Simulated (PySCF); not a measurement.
Compound: C3H9BO.
Bonds: B1–O2, O2–C3, C3–C4, C3–C5. Hydrogens: H6, H7 on B1; H8 on C3; H9, H10, H11 on C4; H12, H13, H14 on C5.

All values: wB97X-D/def2-SVPD (PySCF, non-relativistic), on one gas-phase PBE0-D3(BJ)/def2-SVP geometry that isn't relaxed in the solvent. The solvent is an IEF-PCM continuum (cavity from Bondi-type radii × 1.2). The model holds no explicit solvent molecules, cavitation or dispersion.

Gas phase at wB97X-D/def2-SVPD: HOMO -10.41 eV, LUMO 1.58 eV, dipole 1.83 D.

What does the continuum do to the energy, the frontier levels and the dipole at wB97X-D/def2-SVPD in cyclohexane and chloroform?

```tsv
solvent	ε	E(solvent) − E(gas) (kJ/mol)	polarisation term (kJ/mol)	distortion of the solute (kJ/mol)	HOMO (eV)	LUMO (eV)	dipole (D)
cyclohexane	2.017	-3.44	-3.62	0.18	-10.44	1.57	2.02
chloroform	4.711	-6.31	-6.96	0.65	-10.48	1.55	2.18
```

The polarisation term is half the interaction of the solute with the surface charges that it induces; the rest is the cost of distorting the solute's density. The sum is the electrostatic part of solvation alone. From cyclohexane to chloroform the lowering changes by a factor 1.84, Onsager's factor (ε − 1)/(2ε + 1) by 1.76 and ε itself by 2.3.

Which radius a makes the point-dipole formula ΔE = −[(ε − 1)/(2ε + 1)]·μ²/a³ give the value in chloroform, with the gas-phase dipole?

μ = 0.719 au and |ΔE| = 0.00240 Eh give a = 2.25 Å; the farthest nucleus lies 3.28 Å from the centroid of the nuclei, so such a sphere wouldn't even hold the nuclei. The formula assumes a rigid point dipole at the centre of a sphere.

How does the static polarisability (wB97X-D/def2-SVPD, frozen core, with the continuum's full static response) change?

```json
{"medium": "gas", "isotropic (au)": "57.6", "principal values (au)": "52.6, 54.0, 66.0", "⟨r²⟩ of the electrons (bohr²)": "484.2"}
{"medium": "cyclohexane", "isotropic (au)": "63.6", "principal values (au)": "58.9, 59.4, 72.5", "⟨r²⟩ of the electrons (bohr²)": "484.2"}
{"medium": "chloroform", "isotropic (au)": "69.2", "principal values (au)": "64.2, 65.4, 78.0", "⟨r²⟩ of the electrons (bohr²)": "484.2"}
```

The isotropic value in chloroform is 1.20 times the gas-phase one; no cavity-field correction is applied. ⟨r²⟩ is taken about the centre of nuclear charge.

Rough CPU time on one thread of a shared machine: about 50 s. This is the whole response run at wB97X-D/def2-SVPD in chloroform, SCF included.

Shape of the structure used: `[BH2:1][O:2][CH:3]([CH3:4])[CH3:5]`: B1–O2–C3–C4 -119°.

Note: wB97X-D ran without an empirical dispersion term, which enters the total energy and its gradient alone.

Run times: 3 timed runs behind this (TDDFT wB97X-D/def2-SVPD; inputs of 14 atoms) took 46 to 54 s of wall time each, on one thread (processor not recorded).
